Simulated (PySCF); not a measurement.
Someone meant to run MP2/3-21G (PySCF) on F3OSi, charge -1, singlet, geometry from GFN2-xTB (a state made from the parent by changing its charge).

The PySCF input:
```python
from pyscf import gto, scf, mp

mol = gto.Mole()
mol.atom = '''
    O     1.686044   -0.182333    0.208831
    Si    0.188454   -0.020380    0.023342
    F    -0.417338    1.456037   -0.311941
    F    -0.812544   -0.408734    1.250692
    F    -0.561975   -0.853527   -1.160688
'''
mol.basis = '3-21g'
mol.charge = -1
mol.spin = 2
mol.verbose = 4
mol.build()

mf = scf.UHF(mol)
mf.kernel()

pt = mp.MP2(mf)
pt.kernel()
print('E(MP2) = %.10f' % pt.e_tot)
mf.analyze()
```

Output, abridged:

```
PySCF version 2.14.0

[INPUT] verbose = 4
[INPUT] num. atoms = 5
[INPUT] num. electrons = 50
[INPUT] charge = -1
[INPUT] spin (= nelec alpha-beta = 2S) = 2
[INPUT] symmetry False subgroup None
[INPUT] Mole.unit = angstrom
[INPUT] Symbol           X                Y                Z      unit          X                Y                Z       unit  Magmom
[...]
nuclear repulsion = 255.961259153055
number of shells = 27
number of NR pGTOs = 87
number of NR cGTOs = 49
basis = 3-21g
ecp = {}

******** <class 'pyscf.scf.uhf.UHF'> ********
method = UHF
initial guess = minao
damping factor = 0
level_shift factor = 0
DIIS = <class 'pyscf.scf.diis.CDIIS'>
diis_start_cycle = 1
diis_space = 8
diis_damp = 0
SCF conv_tol = 1e-09
SCF conv_tol_grad = None
SCF max_cycles = 50
direct_scf = True
direct_scf_tol = 1e-13
number electrons alpha = 26  beta = 24
Set gradient conv threshold to 3.16228e-05
init E= -658.569810108078

cycle= 1 E= -658.467730991557  delta_E= 0.102  |g|= 0.553  |ddm|= 2.98
cycle= 2 E= -658.549552678663  delta_E= -0.0818  |g|= 0.288  |ddm|= 0.731
cycle= 3 E= -658.57242168569  delta_E= -0.0229  |g|= 0.0317  |ddm|= 0.181
cycle= 4 E= -658.574405441258  delta_E= -0.00198  |g|= 0.0123  |ddm|= 0.199
cycle= 5 E= -658.574755268556  delta_E= -0.00035  |g|= 0.00595  |ddm|= 0.0946
cycle= 6 E= -658.574838227864  delta_E= -8.3e-05  |g|= 0.00183  |ddm|= 0.0563
cycle= 7 E= -658.574847026391  delta_E= -8.8e-06  |g|= 0.000441  |ddm|= 0.0217
cycle= 8 E= -658.574847403356  delta_E= -3.77e-07  |g|= 0.000134  |ddm|= 0.00377
cycle= 9 E= -658.574847447331  delta_E= -4.4e-08  |g|= 6.25e-05  |ddm|= 0.000944
cycle= 10 E= -658.574847459371  delta_E= -1.2e-08  |g|= 4.11e-05  |ddm|= 0.000493
cycle= 11 E= -658.574847467627  delta_E= -8.26e-09  |g|= 2.21e-05  |ddm|= 0.000546
cycle= 12 E= -658.57484747133  delta_E= -3.7e-09  |g|= 8.41e-06  |ddm|= 0.000524
cycle= 13 E= -658.57484747167  delta_E= -3.4e-10  |g|= 3.87e-06  |ddm|= 0.000142
Extra cycle  E= -658.574847471696  delta_E= -2.56e-11  |g|= 2.46e-06  |ddm|= 1.92e-05
converged SCF energy = -658.574847471696  <S^2> = 2.0041484  2S+1 = 3.0027643

******** <class 'pyscf.mp.ump2.UMP2'> ********
nocc = (np.int64(26), np.int64(24)), nmo = (49, 49)
E(UMP2) = -659.065679221  E_corr = -0.490831749304014
E(SCS-UMP2) = -659.0472282348  E_corr = -0.472380763104201
E_corr(same-spin) = -0.134558464685325
E_corr(oppo-spin) = -0.356273284618689
E(MP2) = -659.0656792210
**** SCF Summaries ****
[...]
Total Energy =                        -658.574847471695875
[...]
spin_pop of  0 O 2py       0.03597
spin_pop of  0 O 2pz       0.90267
spin_pop of  0 O 3px       0.00567
spin_pop of  0 O 3py      -0.00042
spin_pop of  0 O 3pz       0.00015
spin_pop of  1 Si 1s        0.00000
spin_pop of  1 Si 2s        0.00001
spin_pop of  1 Si 3s        0.51238
spin_pop of  1 Si 4s        0.11513
spin_pop of  1 Si 2px      -0.00000
spin_pop of  1 Si 2py      -0.00002
spin_pop of  1 Si 2pz      -0.00002
spin_pop of  1 Si 3px       0.06965
spin_pop of  1 Si 3py       0.00021
spin_pop of  1 Si 3pz       0.02795
spin_pop of  1 Si 4px       0.00798
spin_pop of  1 Si 4py       0.00002
spin_pop of  1 Si 4pz       0.00021
spin_pop of  2 F 1s        0.00000
spin_pop of  2 F 2s        0.01008
spin_pop of  2 F 3s        0.00002
spin_pop of  2 F 2px       0.01648
spin_pop of  2 F 2py       0.01801
spin_pop of  2 F 2pz      -0.00038
spin_pop of  2 F 3px      -0.00008
spin_pop of  2 F 3py       0.00023
spin_pop of  2 F 3pz      -0.00001
spin_pop of  3 F 1s        0.00000
spin_pop of  3 F 2s        0.01069
spin_pop of  3 F 3s        0.00010
spin_pop of  3 F 2px       0.03590
spin_pop of  3 F 2py      -0.00263
spin_pop of  3 F 2pz       0.00789
spin_pop of  3 F 3px      -0.00003
spin_pop of  3 F 3py      -0.00002
spin_pop of  3 F 3pz       0.00016
spin_pop of  4 F 1s        0.00000
spin_pop of  4 F 2s        0.01071
spin_pop of  4 F 3s        0.00010
spin_pop of  4 F 2px       0.02806
spin_pop of  4 F 2py       0.00249
spin_pop of  4 F 2pz       0.01084
spin_pop of  4 F 3px      -0.00009
spin_pop of  4 F 3py       0.00007
spin_pop of  4 F 3pz       0.00014
 ** Mulliken Spin Density (per atom)  **
spin density of  0 O =      1.11772
spin density of  1 Si =      0.73351
spin density of  2 F =      0.04436
spin density of  3 F =      0.05208
spin density of  4 F =      0.05233
 ** Mulliken pop alpha/beta on meta-lowdin orthogonal AOs **
 ** Mulliken pop       alpha | beta **
In total            26.00000 | 24.00000
 ** Mulliken atomic charges   ( Nelec_alpha | Nelec_beta ) **
charge of  0O =     -0.48696  (     4.80234      3.68462 )
charge of  1Si =      1.09491  (     6.81930      6.08579 )
charge of  2F =     -0.53999  (     4.79218      4.74782 )
charge of  3F =     -0.53408  (     4.79308      4.74100 )
charge of  4F =     -0.53388  (     4.79311      4.74078 )

WARN: System has nonzero charge -1; the dipole moment is origin-dependent.
Location of origin: [0. 0. 0.]

Dipole moment(X, Y, Z, Debye): -0.11817, -0.03009, -0.00819
```

Problem. Find the mistake and give the fix.

Solution. The spin was typed as 2, another state of the same parity. The run ends without an error, but with the wrong result: -659.06568 Eh against -659.34137 Eh for the correct input (173.0 kcal/mol). Signs: electrons (alpha, beta) 26, 24 in place of 25, 25; <S^2> 2.00 in place of 0.00; MP2 correlation energy -0.4908 Eh in place of -0.5288 Eh. Mend: spin=0.
```diff
 mol.charge = -1
-mol.spin = 2
+mol.spin = 0
 mol.build()
-mf = scf.UHF(mol)
+mf = scf.RHF(mol)
 mf.kernel()
```
